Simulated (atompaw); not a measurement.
Lr PAW (atompaw): all-electron and pseudo phase curves

```json
{
 "Element": "Lr (Z = 103)",
 "Generator": "atompaw 4.2.0.5",
 "Type": "PAW",
 "Functional": "PBE",
 "Relativity": "scalar-relativistic",
 "Frozen core": "[Xe] 4f14 5d10 6s2",
 "Valence charge": "23",
 "Reference configuration": "5f14 6p6 6d0 7s2 7p1",
 "Partial waves": "7s (bound): rc 3.00 bohr; 7s channel at 0.5 Ry: rc 3.00 bohr; 6p (bound): rc 2.15 bohr; 7p (bound): rc 2.35 bohr; 6d (bound, empty): rc 3.00 bohr; 6d channel at 3.45 Ry: rc 2.40 bohr; 5f (bound): rc 1.10 bohr; 5f channel at 1.15 Ry: rc 1.10 bohr",
 "Local potential": "bessel scheme, radius 2.05 bohr",
 "Core correction": "smooth core density matched at 2.55 bohr",
 "Augmentation charge": "besselshape compensation charge, radius 3.00 bohr; PAW radius 3.00 bohr; waves and projectors: custom polynom2 7 10 vanderbiltortho"
}
```

The phase is arctan(r·u′/u) with u = r·R(r), unwrapped; energies in Ry, scanned from -4 to 5 Ry. A pole is an energy at which the radial function vanishes at the test radius. The pseudo phase is shifted by a multiple of π to meet the all-electron one at the reference energy, and phase errors are pseudo minus all-electron; the curves can meet again beyond the range given. Levels narrower than the energy grid can be missing from the lists of poles.

Q: For each channel, where are the poles, and over which energies does the pseudopotential scatter like the atom?

A:

```
channel  radius (bohr)  reference energy (Ry)  poles, all-electron  poles, pseudo  unbroken range about the reference energy with phases within 0.05 rad  phase error 1 Ry above the reference energy (rad)
      s           3.02                  -0.48                 1.23     1.22, 1.52                                                              below 1.4                                             +0.000
      p           3.02                  -0.14          -2.29, 3.13    -2.29, 3.15                                                        the whole range                                             +0.002
      d           3.02                  -0.22                 0.48           0.51                                                        the whole range                                             +0.010
      f           3.02                  -1.05          -1.03, 3.38    -1.03, 3.39                                                        the whole range                                             +0.000
```

A Bessel basis up to 400 Ry misses an occupied level by 1.12 Ry, so cutoffs and ghosts were not judged.

Phases in the p channel:

```
E (Ry)  all-electron  pseudo
 -4.00         1.381   1.381
 -3.52         1.359   1.359
 -3.04         1.319   1.319
 -2.56         1.054   1.054
 -2.08        -1.710  -1.710
 -1.60        -1.797  -1.797
 -1.12        -1.861  -1.861
 -0.64        -1.952  -1.952
 -0.16        -2.128  -2.128
  0.32        -2.618  -2.618
  0.80        -3.752  -3.750
  1.28        -4.322  -4.321
  1.76        -4.519  -4.518
  2.24        -4.615  -4.613
  2.72        -4.674  -4.673
  3.20        -4.718  -4.716
  3.68        -4.756  -4.753
  4.16        -4.792  -4.789
  4.64        -4.834  -4.828
```

Time and hardware: the atompaw run behind this took 8 s of wall time on one thread (processor not recorded).
